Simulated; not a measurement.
Isolated molecules relaxed with PBE0-D4/def2-TZVP; ΔE leaves out vibrations. CCSD(T)/CBS adds triple-zeta CCSD(T) − MP2 to the extrapolated MP2 energy (def2 sets, frozen cores). DFT in def2-TZVPP. B3LYP here is the variant with VWN-RPA as its local correlation; programs differ in this. Each species was taken in one conformer, which may not be the lowest.

Reaction (substitution at a C–B bond): `CB(C)C=S` + `C[SiH](O)Cl` → `C[SiH](Cl)OC=S` + `CBC`

| level | ΔE (kJ/mol) | difference from CCSD(T)/CBS |
| --- | --- | --- |
| PBE-D4 | 45.8 | -12.0 |
| r2SCAN-D4 | 46.7 | -11.1 |
| PBE0-D4 | 48.2 | -9.6 |
| B3LYP-D4 | 45.1 | -12.7 |
| ωB97X-V | 44.7 | -13.1 |
| ωB97M-V | 49.3 | -8.5 |
| B2PLYP | 47.3 | -10.5 |
| PBE0 | 47.2 | -10.6 |
| HF/def2-TZVPP | 43.7 | -14.1 |
| MP2/def2-TZVPP | 55.8 | -2.0 |
| CCSD/def2-TZVPP | 55.1 | -2.7 |
| HF/def2-QZVPP | 43.3 | -14.5 |
| MP2/def2-QZVPP | 57.4 | -0.4 |
| SCS-MP2/def2-QZVPP | 54.4 | -3.4 |
| HF/CBS(def2) | 43.2 | -14.6 |
| MP2/CBS(def2) | 58.8 | 1.0 |
| CCSD(T)/CBS | 57.8 | 0 |

Largest T1 diagnostic among the species: 0.016.

In def2-TZVPP, CCSD(T) changes the Hartree–Fock value by +11.1 kJ/mol (the triples alone add −0.3 kJ/mol) and MP2 changes it by +12.1 kJ/mol.

CCSD(T)/CBS has its own doubt, a few kJ/mol and more with outer-core shells, so smaller differences from it don't rank the levels.

Wall-clock times of runs on species here (9 to 12 atoms): PBE-D4/def2-TZVPP single point (4 runs), 2.5 to 3.5 s each; CCSD(T)/def2-TZVPP single point (4 runs), 39 s to 3 min each. They ran on 2 to 4 threads of Arm Neoverse V1 or Intel Xeon Platinum 8488C (where recorded). Some hosts were shared, so the times are rough. The program was a development build.
